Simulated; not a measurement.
Reactions of C$_{2}$H$_{7}$AlFN (`C[NH][Al]([CH3])[F]`).

Calculated with an electronic-structure code (gas phase, PBE0-D4/def2-TZVP geometries, no zero-point term in ΔE). CCSD(T)/CBS is the MP2 limit (def2-TZVPP, def2-QZVPP) plus CCSD(T) − MP2 in def2-TZVPP, frozen cores. This one scheme is used for every species. DFT in def2-TZVPP. For Br outer-core shells are correlated without core-valence functions, which leaves a few kJ/mol of doubt a bond. Scalar relativity is left out up to krypton. One conformer a species, not always the lowest.

```csv
reaction,PBE-D4 (kcal/mol),ωB97X-V (kcal/mol),B2PLYP (kcal/mol),CCSD(T)/CBS(def2) (kcal/mol)
`C[NH][Al]([CH3])[F]` + `CSB(C)C` → `C[S][Al]([CH3])[F]` + `CNB(C)C`,-13.4,-13.2,-13.1,-13.4
`C[NH][Al]([CH3])[F]` + CH₃OH → `C[O][Al]([CH3])[F]` + CH₃NH₂,-10.3,-11.3,-11.8,-10.8
`C[NH][Al]([CH3])[F]` + `NC(=O)S` → `[CH3][Al]([F])[SH]` + `CNC(N)=O`,-16.0,-18.2,-16.3,-17.0
`C[NH][Al]([CH3])[F]` + `C[SiH](S)C#N` → `[CH3][Al]([F])[C]#N` + `CN[SiH](C)S`,3.4,2.1,2.9,2.1
`C[NH][Al]([CH3])[F]` + `C=C([SiH3])CCl` → `C[NH][Al]([CH3])[SiH3]` + `C=C(F)CCl`,51.2,56.3,59.3,60.6
`C[NH][Al]([CH3])[F]` + `NC(=O)CO` → `[CH3][Al]([F])[CH2]O` + `CNC(N)=O`,19.7,21.4,22.5,23.1
`C[NH][Al]([CH3])[F]` + `F[SiH3]` → `[CH3][Al]([F])[SiH2]F` + CH₃NH₂,19.8,23.6,25.3,24.7
`C[NH][Al]([CH3])[F]` + `CO[SiH](N)Br` → `C[NH][Al]([F])[Br]` + `CO[SiH](C)N`,-10.8,-12.4,-12.3,-12.4
`C[NH][Al]([CH3])[F]` + `COC(=N)O` → `C[NH][Al]([OH])[F]` + `COC(C)=N`,-28.2,-30.8,-32.8,-33.7
```

Largest T1 diagnostic: 0.015, for `NC(=O)S`.

Wall times of runs on species here (5 to 15 atoms): PBE-D4/def2-TZVPP single point (26 runs), 0.65 to 12 s each on 2 to 4 threads, plus one NVIDIA H100 GPU for one of the runs; CCSD(T)/def2-TZVPP single point (26 runs), 1.4 s to 23 min each on 2 to 4 threads, plus one NVIDIA H100 GPU for 2 of the runs. They ran on various AMD EPYC, Arm Neoverse and Intel Xeon processors (where recorded). Some hosts and some GPUs were shared, so the times are rough. The program was a development build.
